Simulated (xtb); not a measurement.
xtb input for C15H21InO6, SMILES CC1=CC(C)=[O]->[In]23([O]1)([O]C(C)=CC(C)=[O]->2)[O]C(C)=CC(C)=[O]->3 (connectivity only; charge and spin as stated), neutral, multiplicity 1, GFN2-xTB. 

```
$ xtb mol.xyz --gfn 2 --sp --chrg 0 --uhf 0 --json
$ cat mol.xyz
43

In     0.09568530     0.11237344     0.26501289
C     -2.25027120    -3.51774568    -0.40907401
C     -1.29791009    -2.55462542     0.26682056
C     -0.37608912    -3.09161245     1.15960224
C      0.56277795    -2.35620013     1.87978906
C      1.46621302    -3.12219785     2.82192132
O      0.72902088    -1.10411709     1.84826605
O     -1.44368862    -1.33126538    -0.02304444
H     -2.80035984    -4.08870425     0.33541906
H     -2.94696973    -2.96517781    -1.03390951
H     -1.68782647    -4.21430704    -1.02694727
H     -0.39477618    -4.16060342     1.31166681
H      0.87244932    -3.69475893     3.53069008
H      2.08362978    -3.81519493     2.25439967
H      2.10552318    -2.42629982     3.35827343
C      2.60011113    -1.13187695    -3.09152960
C      2.17649450    -0.38427824    -1.84546169
C      2.79300852     0.83728572    -1.59463433
C      2.53647233     1.65170446    -0.49372297
C      3.32734271     2.93729608    -0.38429630
O      1.72094758     1.42143910     0.44358942
O      1.30979623    -0.95488037    -1.12067358
H      3.67596351    -1.29100110    -3.08893462
H      2.08881886    -2.08989380    -3.13474143
H      2.34319425    -0.54750048    -3.97237026
H      3.53245827     1.17706208    -2.30456251
H      3.10267528     3.42252639     0.56153025
H      4.39329171     2.73321077    -0.44889112
H      3.05578530     3.60202705    -1.20168754
C     -2.47488949     2.03244583    -2.69990515
C     -1.87733223     1.70621403    -1.34808354
C     -2.65390795     1.97432485    -0.22568979
C     -2.26073863     1.74796397     1.09180539
C     -3.24084540     2.12829030     2.18052606
O     -1.15560999     1.27517104     1.48064457
O     -0.70205154     1.23603858    -1.35756876
H     -2.81776249     3.06398649    -2.72511006
H     -1.73132184     1.87324723    -3.47635604
H     -3.32846192     1.38352057    -2.88437675
H     -3.63441836     2.39690649    -0.38753139
H     -3.53286788     3.17074191     2.07780192
H     -4.13434025     1.51287226     2.09866540
H     -2.78319644     1.97002336     3.15323153
```

Output:

```
[banner left out]
          |                Calculation Setup                |
           -------------------------------------------------



           -------------------------------------------------
          |                 G F N 2 - x T B                 |
           -------------------------------------------------

        Reference                      10.1021/acs.jctc.8b01176
      * Hamiltonian:
        H0-scaling (s, p, d)           1.850000    2.230000    2.230000
        zeta-weighting                 0.500000
      * Dispersion:
        s8                             2.700000
        a1                             0.520000
        a2                             5.000000
        s9                             5.000000
      * Repulsion:
        kExp                           1.500000    1.000000
        rExp                           1.000000
      * Coulomb:
        alpha                          2.000000
        third order                    shell-resolved
        anisotropic                    true
        a3                             3.000000
        a5                             4.000000
        cn-shift                       1.200000
        cn-exp                         4.000000
        max-rad                        5.000000


          ...................................................
          :                      SETUP                      :
          :.................................................:
          :  # basis functions                 115          :
          :  # atomic orbitals                 114          :
          :  # shells                           66          :
          :  # electrons                       120          :
          :  max. iterations                   250          :
          :  Hamiltonian                  GFN2-xTB          :
          :  restarted?                      false          :
          :  GBSA solvation                  false          :
          :  PC potential                    false          :
          :  electronic temp.          300.0000000     K    :
          :  accuracy                    1.0000000          :
          :  -> integral cutoff          0.2500000E+02      :
          :  -> integral neglect         0.1000000E-07      :
          :  -> SCF convergence          0.1000000E-05 Eh   :
          :  -> wf. convergence          0.1000000E-03 e    :
          :  Broyden damping             0.4000000          :
          :  net charge                          0          :
          :  unpaired electrons                  0          :
          ...................................................

 iter      E             dE          RMSdq      gap      omega  full diag
   1    -69.0428770 -0.690429E+02  0.482E+00    3.22       0.0  T
   2    -69.3090224 -0.266145E+00  0.277E+00    2.90       1.0  T
   3    -69.3422949 -0.332725E-01  0.153E+00    3.31       1.0  T
   4    -69.3479895 -0.569462E-02  0.258E-01    3.10       1.0  T
   5    -69.3494725 -0.148296E-02  0.108E-01    3.17       1.0  T
   6    -69.3494667  0.576934E-05  0.708E-02    3.16       1.0  T
   7    -69.3495481 -0.813717E-04  0.317E-02    3.16       1.0  T
   8    -69.3495584 -0.103082E-04  0.785E-03    3.16       1.9  T
   9    -69.3495594 -0.102961E-05  0.310E-03    3.16       4.9  T
  10    -69.3495595 -0.528355E-07  0.167E-03    3.16       9.1  T
  11    -69.3495595 -0.100370E-07  0.196E-04    3.16      77.9  T
  12    -69.3495595 -0.310152E-09  0.810E-05    3.16     188.2  T

   *** convergence criteria satisfied after 12 iterations ***

         #    Occupation            Energy/Eh            Energy/eV
      -------------------------------------------------------------
         1        2.0000           -0.6928862             -18.8544
       ...           ...                  ...                  ...
        54        2.0000           -0.4168661             -11.3435
        55        2.0000           -0.3850114             -10.4767
        56        2.0000           -0.3817130             -10.3869
        57        2.0000           -0.3816361             -10.3848
        58        2.0000           -0.3768772             -10.2554
        59        2.0000           -0.3759869             -10.2311
        60        2.0000           -0.3758555             -10.2275 (HOMO)
        61                         -0.2597856              -7.0691 (LUMO)
        62                         -0.2556421              -6.9564
        63                         -0.2555492              -6.9538
        64                         -0.2241043              -6.0982
        65                         -0.1445301              -3.9329
       ...                                ...                  ...
       114                          1.1090467              30.1787
      -------------------------------------------------------------
                  HL-Gap            0.1160699 Eh            3.1584 eV
[...]
        62                         -0.2556421              -6.9564
        63                         -0.2555492              -6.9538
        64                         -0.2241043              -6.0982
        65                         -0.1445301              -3.9329
        66                         -0.1444264              -3.9300
        67                         -0.1398454              -3.8054
        68                          0.0884871               2.4079
        69                          0.0886212               2.4115
        70                          0.0905605               2.4643
        71                          0.1279427               3.4815
       ...                                ...                  ...
       114                          1.1090467              30.1787
      -------------------------------------------------------------
                  HL-Gap            0.1160699 Eh            3.1584 eV
             Fermi-level           -0.3178205 Eh           -8.6483 eV

     #   Z          covCN         q      C6AA      α(0)
     1  49 In       5.065     0.376   266.097    30.778
     2   6 C        3.757    -0.132    23.082     6.850
     3   6 C        2.920     0.226    23.258     7.909
     4   6 C        2.903    -0.138    31.540     9.209
     5   6 C        2.937     0.225    23.277     7.913
     6   6 C        3.757    -0.133    23.109     6.854
     7   8 O        1.591    -0.297    18.995     5.882
     8   8 O        1.582    -0.325    19.489     5.957
     9   1 H        0.925     0.063     2.168     2.303
    10   1 H        0.925     0.067     2.115     2.274
    11   1 H        0.925     0.067     2.116     2.275
    12   1 H        0.926     0.046     2.372     2.408
    13   1 H        0.925     0.065     2.141     2.288
    14   1 H        0.925     0.067     2.118     2.276
    15   1 H        0.925     0.072     2.061     2.245
    16   6 C        3.757    -0.132    23.083     6.850
    17   6 C        2.923     0.226    23.256     7.908
    18   6 C        2.903    -0.138    31.534     9.208
    19   6 C        2.939     0.225    23.277     7.913
    20   6 C        3.757    -0.133    23.108     6.854
    21   8 O        1.591    -0.297    18.997     5.882
    22   8 O        1.583    -0.324    19.481     5.956
    23   1 H        0.925     0.063     2.169     2.303
    24   1 H        0.925     0.067     2.113     2.273
    25   1 H        0.925     0.067     2.115     2.274
    26   1 H        0.926     0.046     2.372     2.408
    27   1 H        0.925     0.072     2.060     2.245
    28   1 H        0.925     0.064     2.149     2.292
    29   1 H        0.925     0.068     2.111     2.272
    30   6 C        3.757    -0.132    23.082     6.850
    31   6 C        2.923     0.226    23.258     7.909
    32   6 C        2.903    -0.138    31.534     9.208
    33   6 C        2.938     0.225    23.276     7.912
    34   6 C        3.757    -0.133    23.108     6.854
    35   8 O        1.591    -0.298    19.003     5.883
    36   8 O        1.583    -0.325    19.491     5.958
    37   1 H        0.925     0.062     2.177     2.307
    38   1 H        0.925     0.067     2.115     2.274
    39   1 H        0.925     0.068     2.107     2.270
    40   1 H        0.926     0.046     2.373     2.409
    41   1 H        0.925     0.065     2.144     2.290
    42   1 H        0.925     0.067     2.116     2.275
    43   1 H        0.925     0.072     2.062     2.246

 Mol. C6AA /au·bohr⁶  :      21734.683249
 Mol. C8AA /au·bohr⁸  :     673151.719682
 Mol. α(0) /au        :        230.700339


Wiberg/Mayer (AO) data.
largest (>0.10) Wiberg bond orders for each atom

 ---------------------------------------------------------------------------
     #   Z sym  total        # sym  WBO       # sym  WBO       # sym  WBO
 ---------------------------------------------------------------------------
     1  49 In   3.397 --    21 O    0.536     7 O    0.536    35 O    0.534
                            36 O    0.516    22 O    0.515     8 O    0.515
     2   6 C    3.992 --     3 C    0.997    10 H    0.983     9 H    0.969
                            11 H    0.965
     3   6 C    3.931 --     8 O    1.424     4 C    1.368     2 C    0.997
     4   6 C    3.953 --     3 C    1.368     5 C    1.356    12 H    0.966
     5   6 C    3.929 --     7 O    1.434     4 C    1.356     6 C    0.996
     6   6 C    3.989 --     5 C    0.996    15 H    0.983    13 H    0.968
                            14 H    0.964
     7   8 O    2.385 --     5 C    1.434     1 In   0.536
     8   8 O    2.350 --     3 C    1.424     1 In   0.515
     9   1 H    0.996 --     2 C    0.969
    10   1 H    0.995 --     2 C    0.983
    11   1 H    0.995 --     2 C    0.965
    12   1 H    0.997 --     4 C    0.966
    13   1 H    0.995 --     6 C    0.968
    14   1 H    0.995 --     6 C    0.964
    15   1 H    0.994 --     6 C    0.983
    16   6 C    3.992 --    17 C    0.997    24 H    0.983    23 H    0.969
                            25 H    0.965
    17   6 C    3.931 --    22 O    1.424    18 C    1.368    16 C    0.997
    18   6 C    3.953 --    17 C    1.368    19 C    1.356    26 H    0.966
    19   6 C    3.929 --    21 O    1.434    18 C    1.356    20 C    0.996
    20   6 C    3.989 --    19 C    0.996    27 H    0.982    28 H    0.969
                            29 H    0.963
    21   8 O    2.384 --    19 C    1.434     1 In   0.536
    22   8 O    2.350 --    17 C    1.424     1 In   0.515
    23   1 H    0.996 --    16 C    0.969
    24   1 H    0.995 --    16 C    0.983
    25   1 H    0.995 --    16 C    0.965
    26   1 H    0.997 --    18 C    0.966
    27   1 H    0.994 --    20 C    0.982
    28   1 H    0.995 --    20 C    0.969
    29   1 H    0.995 --    20 C    0.963
    30   6 C    3.992 --    31 C    0.997    38 H    0.983    37 H    0.970
                            39 H    0.963
    31   6 C    3.931 --    36 O    1.423    32 C    1.368    30 C    0.997
    32   6 C    3.953 --    31 C    1.368    33 C    1.356    40 H    0.966
    33   6 C    3.929 --    35 O    1.435    32 C    1.356    34 C    0.996
    34   6 C    3.989 --    33 C    0.996    43 H    0.982    41 H    0.969
                            42 H    0.964
    35   8 O    2.383 --    33 C    1.435     1 In   0.534
    36   8 O    2.349 --    31 C    1.423     1 In   0.516
    37   1 H    0.996 --    30 C    0.970
    38   1 H    0.995 --    30 C    0.983
    39   1 H    0.995 --    30 C    0.963
    40   1 H    0.997 --    32 C    0.966
    41   1 H    0.995 --    34 C    0.969
    42   1 H    0.995 --    34 C    0.964
    43   1 H    0.994 --    34 C    0.982
 ---------------------------------------------------------------------------

Topologies differ in total number of bonds
Writing topology from bond orders to xtbtopo.mol

molecular dipole:
                 x           y           z       tot (Debye)
 q only:       -0.285      -0.339      -0.788
   full:       -0.334      -0.395      -0.914       2.670
molecular quadrupole (traceless):
                xx          xy          yy          xz          yz          zz
 q only:        4.849      -2.031       3.789      -5.300      -6.671      -8.638
  q+dip:        4.794      -1.997       3.758      -5.268      -6.617      -8.552
   full:        5.525      -2.348       4.347      -6.055      -7.579      -9.872


           -------------------------------------------------
          | TOTAL ENERGY              -68.549219817092 Eh   |
          | GRADIENT NORM               0.000268275035 Eh/α |
          | HOMO-LUMO GAP               3.158423892002 eV   |
           -------------------------------------------------

------------------------------------------------------------------------
------------------------------------------------------------------------
Note: The following floating-point exceptions are signalling: IEEE_UNDERFLOW_FLAG IEEE_DENORMAL
normal termination of xtb
 total:
 SCF:
```

The calculation finished and met its thresholds.
